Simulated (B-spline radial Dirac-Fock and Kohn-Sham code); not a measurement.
## Photoemission from Fr⁺ at 2110 eV, detector at θ = 30°, φ = 0°

System: the Fr⁺ ion, configuration [Xe] 4f14 5d10 6s2 6p6. Model: Dirac-Hartree-Slater photoionisation with a Latter tail; cross sections with all multipoles, angular parameters from the dipole term and its interference with E2. Program: a radial finite-basis atomic code. Thresholds are orbital energies of the model. For linearly polarised light dσ/dΩ = σ/(4π) [1 + β P₂(cos θ) + (δ + γ cos²θ) sin θ cos φ], with θ from the polarisation vector and φ the angle between the beam and the projection of the electron momentum on the plane normal to the polarisation. The dipole factor is 1 + βP₂ and the non-dipole term is the rest of the bracket. Open shells are filled statistically over j.

```
subshell  threshold (eV)  σ (kb)     β      γ       δ  dipole factor  non-dipole term  dσ/dΩ (kb/sr)
      4s          1136.1    17.7  1.75   0.78   0.001          2.097           +0.293           3.37
   4p1/2           998.5    20.2  1.42   0.57   0.017          1.888           +0.221           3.39
   4p3/2           828.1    58.8  1.40   0.29   0.008          1.874           +0.111           9.29
   4d3/2           602.9    79.0  1.15  -0.04   0.009          1.720           -0.012           10.7
   4d5/2           570.9     114  1.27  -0.06   0.009          1.793           -0.017           16.0
   4f5/2           275.0    72.3  1.06   0.27   0.095          1.662           +0.150           10.4
   4f7/2           267.0    91.1  1.05   0.29   0.096          1.659           +0.156           13.2
      5s           237.8    5.15  1.80   0.51  -0.001          2.125           +0.191          0.949
   5p1/2           186.4    5.39  1.63   0.31  -0.007          2.021           +0.114          0.916
   5p3/2           149.2    13.7  1.57   0.14  -0.004          1.979           +0.050           2.21
   5d3/2           73.96    12.9  1.31  -0.04   0.010          1.821           -0.011           1.86
   5d5/2           68.66    18.2  1.39  -0.04   0.010          1.866           -0.009           2.69
      6s           37.92   0.958  1.81   0.47  -0.001          2.130           +0.174          0.176
   6p1/2           24.57   0.805  1.66   0.27  -0.008          2.038           +0.098          0.137
   6p3/2           19.43    1.82  1.59   0.12  -0.005          1.994           +0.042          0.295
```

Values without a named source are computed, but for edge energies of neutral atoms, which are taken from tables.
